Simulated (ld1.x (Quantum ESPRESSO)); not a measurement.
**Scattering properties, TM potential for Cl**

chlorine (Cl), norm-conserving Troullier–Martins (Kleinman–Bylander form), made with ld1.x (Quantum ESPRESSO) 7.5 (LDA (PZ), scalar-relativistic). Core [He], reference 2s2 2p6 3s2 3p5. Waves: 2s (bound): rc 0.70 bohr; 2p (bound): rc 0.40 bohr. Local part: all-electron potential smoothed inside 0.35 bohr (lloc = -1). Core correction: none.

Occupied shells without a wave of their own: 3p, 3s. They enter only through the test configuration that unscreens the potential.

The phase is arctan(r·u′/u) with u = r·R(r), unwrapped; energies in Ry, scanned from -21 to 5 Ry. A pole is an energy at which the radial function vanishes at the test radius. The pseudo phase is shifted by a multiple of π to meet the all-electron one at the reference energy, and phase errors are pseudo minus all-electron; the curves can meet again beyond the range given. Levels narrower than the energy grid can be missing from the lists of poles.

```csv
channel,radius (bohr),reference energy (Ry),"poles, all-electron","poles, pseudo",unbroken range about the reference energy with phases within 0.05 rad,phase error 1 Ry above the reference energy (rad)
s,0.80,-18.50,-15.56,-15.58,below 3.2,-0.000
p,0.80,-14.08,-11.84,-11.83,the whole range,-0.000
```

A Bessel basis up to 400 Ry misses an occupied level by 0.39 Ry, so cutoffs and ghosts were not judged. The potential misses its own reference levels by up to 0.6 eV.

Phases in the p channel:

```tsv
E (Ry)	all-electron	pseudo
-21.00	1.142	1.142
-19.80	1.085	1.085
-18.60	0.992	0.992
-17.40	0.811	0.811
-16.20	0.350	0.349
-15.00	-0.654	-0.656
-13.80	-1.264	-1.264
-12.60	-1.492	-1.492
-11.40	-1.605	-1.604
-10.20	-1.673	-1.673
-9.00	-1.723	-1.722
-7.80	-1.762	-1.761
-6.60	-1.795	-1.795
-5.40	-1.827	-1.826
-4.20	-1.857	-1.856
-3.00	-1.888	-1.887
-1.80	-1.921	-1.920
-0.60	-1.957	-1.955
0.60	-1.997	-1.995
1.80	-2.044	-2.042
3.00	-2.100	-2.097
4.20	-2.168	-2.164
```

Timing: the calculation behind this took 3.1 s (wall time) on one thread (processor not recorded).
